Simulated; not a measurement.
`C[SiH](C)[SeH]` + HI → `C[SiH](C)I` + H₂Se at 400 K and 1 bar (ligand exchange at the Si–Se bond).

Computed with an electronic-structure code on PBE0-D4/def2-TZVP structures; ΔE is electronic, products minus reactants. CCSD(T)/CBS adds triple-zeta CCSD(T) − MP2 to the extrapolated MP2 energy (def2 sets, frozen cores). Elements past krypton have def2 core potentials. For I, Se outer-core shells are correlated without core-valence functions, which leaves a few kJ/mol of doubt a bond. Scalar relativity is left out up to krypton. Each species was taken in one conformer, which may not be the lowest.

| species | CCSD(T)/CBS energy (Eh) | H − E (kJ/mol) | S (J/(mol·K)) |
| --- | --- | --- | --- |
| `C[SiH](C)[SeH]` | -2770.75853 | 274.0 | 400.4 |
| HI | -298.03592 | 25.7 | 215.0 |
| `C[SiH](C)I` | -666.90817 | 251.4 | 389.1 |
| H₂Se | -2401.89790 | 49.4 | 229.5 |

H − E and S are ideal-gas, rigid-rotor, harmonic terms from PBE0-D4/def2-TZVP, for one conformer and one mirror image of each species. 1 Eh = 2625.50 kJ/mol, R = 8.31446 J/(mol·K).

By hand: ΔE, ΔH, ΔS and ΔG.

ΔE = (-666.90817) + (-2401.89790) − (-2770.75853) − (-298.03592) = -0.01162 Eh = -30.5 kJ/mol. Δ(H − E) = 251.4 + 49.4 − 274.0 − 25.7 = 1.1, so ΔH = -29.4 kJ/mol. ΔS = 389.1 + 229.5 − 400.4 − 215.0 = 3.2 J/(mol·K). ΔG = -29.4 − 400 × (3.2)/1000 = -30.7 kJ/mol.

By hand: the equilibrium constant, and the temperature at which ΔG would vanish if ΔH and ΔS stayed fixed.

log₁₀ K = −ΔG/(RT ln 10) = 4.0. ΔH and −TΔS have one sign here, so there is no such temperature. One of them is within its doubt of zero, so this could turn.

The number of gas molecules stays the same, so ΔS is small and ΔH decides. A doubt of 5 kJ/mol in ΔE shifts log₁₀ K by 0.7 here. Other conformers and mirror images would add mixing entropy, several J/(mol·K) or more a flexible species. These are equilibria of isolated gas molecules and say nothing of rates. Largest T1 diagnostic: 0.009 (customary marks: 0.02 for closed shells, 0.045 for open ones).

Wall-clock times of runs on species here (2 to 12 atoms): PBE0-D4/def2-TZVP relaxation (4 runs), 2 to 21 s each; PBE0-D4/def2-TZVP vibrational analysis (4 runs), 3.6 s to 3 min each. They ran on 2 to 4 threads of AMD EPYC 7R13 or Arm Neoverse V2 (where recorded). Some hosts were shared, so the times are rough. The program was a development build.
